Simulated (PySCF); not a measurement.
C2H9AlO3, singlet, geometry from GFN2-xTB (such geometries of metal compounds can be far from the true shape); PBE/6-31G in PySCF.

A correct input:

Here is a job for PySCF.
```python
from pyscf import gto, scf, dft

mol = gto.M(
    atom='''
Al    0.161598    0.048565    0.654169
C     1.651870    1.317375    0.200624
H     2.302349    0.957223   -0.597087
H     2.299474    1.465384    1.064817
H     1.315640    2.311962   -0.093700
O     0.608908   -1.541859    0.804436
H     0.932496   -2.401017    1.018928
O    -1.149033    0.725689    1.436818
H    -1.683346    1.074138    2.131880
C    -0.554637   -0.576097   -2.315877
O    -0.818657   -0.041474   -1.040370
H    -1.397843   -1.172483   -2.674439
H     0.316114   -1.216600   -2.198616
H    -0.326428    0.211218   -3.038550
H    -1.572364    0.552321   -1.032976
''',
    basis='6-31g',
    charge=0,
    spin=0,
    verbose=4,
)

mf = dft.RKS(mol)
mf.xc = 'pbe'
mf.kernel()
```

It converges to -549.22043 Eh.

Edit:
```diff
 mf = dft.RKS(mol)
-mf.xc = 'pbe'
+mf.xc = 'pbe,lyp'
 mf.kernel()
```

### Question
What does the program do after this edit?

### Answer
The correlation part of another functional was typed. The run ends without an error, but with the wrong result: -549.31038 Eh against -549.22043 Eh for the correct input (-56.44 kcal/mol). Signs: functional in use pbe,lyp in place of pbe.

Edit:
```diff
 mf = dft.RKS(mol)
-mf.xc = 'pbe'
+mf.xc = 'pbe,'
 mf.kernel()
```

### Question
Predict the outcome of the edited job.

### Answer
A comma was put behind the name, which keeps the exchange part alone. The run ends without an error, but with the wrong result: -547.26014 Eh against -549.22043 Eh for the correct input (1230.1 kcal/mol). Signs: functional in use pbe, in place of pbe.
